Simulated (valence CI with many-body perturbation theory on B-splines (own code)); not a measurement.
## Forbidden lines of Fm29+

Method: valence CI with perturbative core correlation (CI+MBPT): three valence electrons over a frozen Dirac-Fock core [Xe] 4f14, a basis of 9 s, 9 p, 10 d, 8 f, 5 g, 3 h, 1 i functions for each j, with the one-electron correlation potential Σ1 (screened to all orders), the two-electron term Σ2, the three-electron term Σ3, Breit, model QED; selected single and double excitations, second order for the rest (own B-spline code, finite nucleus).

The last digits are not significant, and no measured levels were compared; by estimate large intervals hold to a few tenths of a per cent, small ones and those within an open d or f shell to about a per cent. Only levels of the ground parity were solved; by the run's estimate the other parity begins above the list, which can be wrong where configurations are misplaced.

Lines 1 to 50 of 53 in falling wavelength, among levels below 65.524 eV, chosen from the decays that carry over 1 % of a level's rate. Wavelengths and rates use the calculated energies. Electric multipoles are in the length gauge, E1 and E2 with the static RPA response of the core. Weak lines are less certain than strong ones. Lines between different terms over intervals too small for the method are left out, as are lines whose strength nearly cancels. The highest levels of a list are the least certain. Branching is blank where the lifetime is uncertain.

Levels are named by their leading jj configuration (3d3/2^4 stands for four electrons in 3d with j = 3/2), which in mixed levels can hold well under half, so a name can repeat and another be missing. Letters in brackets count levels of one name in rising energy.

```
λ vac (nm)                      Upper                      Lower  Type   A (s⁻¹)  Branch %
     451.0      (5d3/2^2 5d5/2) J=7/2  (5d3/2^2 5d5/2) J=5/2 [a]    M1  1.29e+02      56.5
     438.9      (5d3/2^2 5d5/2) J=9/2  (5d3/2^2 5d5/2) J=5/2 [a]    E2  1.03e-04          
     208.1  (5d3/2^2 5d5/2) J=5/2 [b]      (5d3/2^2 5d5/2) J=7/2    M1  1.14e+02       1.8
     170.7  (5d3/2^2 5d5/2) J=5/2 [b]      (5d3/2^2 5d5/2) J=3/2    M1  5.26e+02       8.3
     142.4  (5d3/2^2 5d5/2) J=5/2 [b]  (5d3/2^2 5d5/2) J=5/2 [a]    M1  1.72e+02       2.7
     95.44            (5d5/2^3) J=3/2  (5d3/2 5d5/2^2) J=3/2 [b]    M1  3.31e+03       2.4
     95.06  (5d3/2 5d5/2^2) J=3/2 [a]  (5d3/2^2 5d5/2) J=5/2 [b]    M1  2.67e+03       2.1
     88.27  (5d3/2 5d5/2^2) J=5/2 [a]  (5d3/2^2 5d5/2) J=5/2 [b]    M1  1.43e+04      20.9
     79.00            (5d5/2^3) J=5/2  (5d3/2 5d5/2^2) J=3/2 [b]    M1  8.29e+03       5.0
     75.53  (5d3/2 5d5/2^2) J=5/2 [b]  (5d3/2^2 5d5/2) J=5/2 [b]    M1  1.76e+04      43.0
     74.78  (5d3/2 5d5/2^2) J=7/2 [b]  (5d3/2^2 5d5/2) J=5/2 [b]    M1  4.84e+03      14.6
     74.49  (5d3/2 5d5/2^2) J=7/2 [a]      (5d3/2^2 5d5/2) J=7/2    M1  2.05e+04      18.6
     73.65            (5d5/2^3) J=9/2     (5d3/2 5d5/2^2) J=11/2    M1  4.50e+03       3.5
     72.88  (5d3/2^2 5d5/2) J=5/2 [a]            (5d3/2^3) J=3/2    M1  6.05e+04     100.0
     69.29      (5d3/2 5d5/2^2) J=9/2      (5d3/2^2 5d5/2) J=9/2    M1  4.03e+04      62.9
     69.00      (5d3/2 5d5/2^2) J=9/2      (5d3/2^2 5d5/2) J=7/2    M1  2.36e+04      36.9
     68.25            (5d5/2^3) J=3/2  (5d3/2 5d5/2^2) J=5/2 [b]    M1  4.98e+03       3.7
     67.18      (5d3/2^2 5d5/2) J=3/2            (5d3/2^3) J=3/2    M1  4.76e+04      99.8
     65.62  (5d3/2 5d5/2^2) J=3/2 [a]      (5d3/2^2 5d5/2) J=1/2    M1  1.33e+04      10.5
     64.15            (5d5/2^3) J=9/2      (5d3/2 5d5/2^2) J=9/2    M1  5.11e+04      39.5
     63.93  (5d3/2 5d5/2^2) J=7/2 [a]  (5d3/2^2 5d5/2) J=5/2 [a]    M1  8.92e+04      81.2
     63.11      (5d3/2 5d5/2^2) J=1/2      (5d3/2^2 5d5/2) J=1/2    M1  7.84e+04      93.2
     62.74      (5d3/2^2 5d5/2) J=7/2            (5d3/2^3) J=3/2    E2  9.97e+01      43.5
     62.42      (5d3/2^2 5d5/2) J=1/2            (5d3/2^3) J=3/2    M1  1.78e+04      98.1
     62.42      (5d3/2^2 5d5/2) J=1/2            (5d3/2^3) J=3/2    E2  3.17e+02       1.7
     61.98  (5d3/2 5d5/2^2) J=5/2 [a]      (5d3/2^2 5d5/2) J=7/2    M1  2.41e+03       3.5
     61.06  (5d3/2 5d5/2^2) J=3/2 [a]      (5d3/2^2 5d5/2) J=3/2    M1  7.70e+04      60.5
     60.82     (5d3/2 5d5/2^2) J=11/2      (5d3/2^2 5d5/2) J=9/2    M1  2.57e+04      99.5
     60.37            (5d5/2^3) J=3/2  (5d3/2 5d5/2^2) J=5/2 [a]    M1  4.31e+04      31.6
     60.03            (5d5/2^3) J=9/2  (5d3/2 5d5/2^2) J=7/2 [a]    M1  7.27e+04      56.1
     59.88            (5d5/2^3) J=5/2  (5d3/2 5d5/2^2) J=7/2 [b]    M1  1.54e+04       9.3
     59.64            (5d5/2^3) J=3/2      (5d3/2 5d5/2^2) J=1/2    M1  3.28e+04      24.0
     59.41            (5d5/2^3) J=5/2  (5d3/2 5d5/2^2) J=5/2 [b]    M1  2.33e+04      14.1
     58.89      (5d3/2 5d5/2^2) J=1/2      (5d3/2^2 5d5/2) J=3/2    M1  4.87e+03       5.8
     58.19  (5d3/2 5d5/2^2) J=5/2 [a]      (5d3/2^2 5d5/2) J=3/2    M1  4.45e+04      64.9
     57.56            (5d5/2^3) J=3/2  (5d3/2 5d5/2^2) J=3/2 [a]    M1  5.08e+04      37.3
     57.42  (5d3/2 5d5/2^2) J=3/2 [b]  (5d3/2^2 5d5/2) J=5/2 [b]    M1  4.14e+04      62.8
     57.01  (5d3/2 5d5/2^2) J=3/2 [a]  (5d3/2^2 5d5/2) J=5/2 [a]    M1  3.37e+04      26.5
     55.42  (5d3/2 5d5/2^2) J=5/2 [b]      (5d3/2^2 5d5/2) J=7/2    M1  2.05e+04      50.1
     55.20  (5d3/2 5d5/2^2) J=7/2 [b]      (5d3/2^2 5d5/2) J=9/2    M1  1.13e+04      34.2
     55.02  (5d3/2 5d5/2^2) J=7/2 [b]      (5d3/2^2 5d5/2) J=7/2    M1  1.40e+04      42.2
     54.49  (5d3/2 5d5/2^2) J=5/2 [a]  (5d3/2^2 5d5/2) J=5/2 [a]    M1  6.83e+03      10.0
     53.35            (5d5/2^3) J=5/2  (5d3/2 5d5/2^2) J=5/2 [a]    M1  4.36e+04      26.5
     51.14            (5d5/2^3) J=5/2  (5d3/2 5d5/2^2) J=3/2 [a]    M1  4.68e+04      28.4
     49.36  (5d3/2 5d5/2^2) J=5/2 [b]  (5d3/2^2 5d5/2) J=5/2 [a]    M1  2.17e+03       5.3
     49.03  (5d3/2 5d5/2^2) J=7/2 [b]  (5d3/2^2 5d5/2) J=5/2 [a]    M1  2.11e+03       6.4
     48.21  (5d3/2^2 5d5/2) J=5/2 [b]            (5d3/2^3) J=3/2    M1  5.35e+03      84.1
     48.21  (5d3/2^2 5d5/2) J=5/2 [b]            (5d3/2^3) J=3/2    E2  1.97e+02       3.1
     46.61            (5d5/2^3) J=5/2  (5d3/2 5d5/2^2) J=7/2 [a]    M1  2.53e+04      15.3
     45.18  (5d3/2 5d5/2^2) J=3/2 [b]      (5d3/2^2 5d5/2) J=1/2    M1  1.06e+03       1.6
```

The run behind this took 81 s of wall time on one thread of Arm Neoverse V1. The host was shared, so the time is rough.
